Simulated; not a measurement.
Kinetic energies: the exact non-interacting value of the Kohn-Sham orbitals and orbital-free approximations, in hartree. Species: Pd [Kr] 4d10; Cd [Kr] 4d10 5s2; Ra86+ [He]. Calculated with a radial shooting solver on a logarithmic mesh with Libxc functionals: non-relativistic Kohn-Sham, exchange-only B88, spin-polarised, spherical densities, point nucleus. Every spin shell is full or empty, so the densities are truly spherical. Functionals are evaluated on that one density, not self-consistently.

| functional | Pd | Cd | Ra86+ |
|---|---|---|---|
| exact | 4938.02 | 5465.19 | 7688.64 |
| Thomas-Fermi | 4670.0 | 5172.7 | 7054.0 |
| von Weizsacker | 2108.7 | 2301.3 | 7688.6 |
| TF + vW/9 | 4904.3 | 5428.4 | 7908.3 |
| LC94 | 4941.4 | 5469.3 | 7868.6 |
| revAPBEK | 4953.5 | 5482.4 | 7925.0 |
| Perdew 92 | 4904.7 | 5428.9 | 7910.0 |
| Thakkar | 4911.2 | 5435.1 | 7883.3 |
| PG1 | 5707.2 | 6302.4 | 11952 |
| DePristo-Kress | 4933.9 | 5460.8 | 7924.1 |
| Ernzerhof | 4918.7 | 5444.0 | 8213.5 |

Cost: 3 timed runs behind this took 0.09 to 0.32 s of wall time each, on one thread (processor not recorded).
